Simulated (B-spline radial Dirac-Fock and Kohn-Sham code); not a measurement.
## Elastic scattering of 137 keV positrons by the Md atom

Calculated with a B-spline atomic structure program, using relativistic (Dirac) partial waves in the static field of the Dirac-Fock atom, without polarisation or absorption potentials.

Input of the calculation (task.json; shells as n, l, electrons):

```json
{"items": [{
  "Z": 101,
  "q": 0,
  "cfg": [[1, 0, 2], [2, 0, 2], [2, 1, 6], [3, 0, 2], [3, 1, 6], [3, 2, 10], [4, 0, 2], [4, 1, 6], [4, 2, 10], [4, 3, 14], [5, 0, 2], [5, 1, 6], [5, 2, 10], [5, 3, 13], [6, 0, 2], [6, 1, 6], [7, 0, 2]],
  "A": 258,
  "rrms": 5.8921,
  "do": "elastic",
  "energies": [[137000.0, 1]],
  "theta": [5, 10, 15, 20, 25, 30, 35, 40, 45, 50, 55, 60, 65, 70, 75, 80, 85, 90, 95, 100, 105, 110, 115, 120, 125, 130, 135, 140, 145, 150, 155, 160, 165, 170, 175]
}]}
```

Command: `python xray2_run.py task.json out`

| θ (°) | dσ/dΩ (Å²/sr) | Sherman function |
| --- | --- | --- |
| 5 | 0.654 | 0.000 |
| 10 | 0.0650 | 0.001 |
| 15 | 0.0160 | 0.002 |
| 20 | 0.00560 | 0.003 |
| 25 | 0.00247 | 0.005 |
| 30 | 0.00126 | 0.006 |
| 35 | 0.000712 | 0.008 |
| 40 | 0.000432 | 0.009 |
| 45 | 0.000278 | 0.011 |
| 50 | 0.000187 | 0.013 |
| 55 | 0.000131 | 0.015 |
| 60 | 9.53e-05 | 0.017 |
| 65 | 7.12e-05 | 0.018 |
| 70 | 5.46e-05 | 0.020 |
| 75 | 4.28e-05 | 0.021 |
| 80 | 3.42e-05 | 0.023 |
| 85 | 2.79e-05 | 0.024 |
| 90 | 2.31e-05 | 0.024 |
| 95 | 1.94e-05 | 0.025 |
| 100 | 1.65e-05 | 0.025 |
| 105 | 1.43e-05 | 0.026 |
| 110 | 1.25e-05 | 0.025 |
| 115 | 1.10e-05 | 0.025 |
| 120 | 9.87e-06 | 0.024 |
| 125 | 8.92e-06 | 0.023 |
| 130 | 8.14e-06 | 0.022 |
| 135 | 7.51e-06 | 0.021 |
| 140 | 6.98e-06 | 0.019 |
| 145 | 6.56e-06 | 0.017 |
| 150 | 6.21e-06 | 0.015 |
| 155 | 5.93e-06 | 0.013 |
| 160 | 5.72e-06 | 0.010 |
| 165 | 5.55e-06 | 0.008 |
| 170 | 5.44e-06 | 0.005 |
| 175 | 5.38e-06 | 0.003 |

The total elastic cross section is 0.245 Å², the first transport cross section 0.000866 Å² and the second, weighted with (3/2) sin²θ, 0.00217 Å². The mean deflection is ⟨1 − cos θ⟩ = 0.00354, and 0.029 % of the collisions scatter beyond 90°.
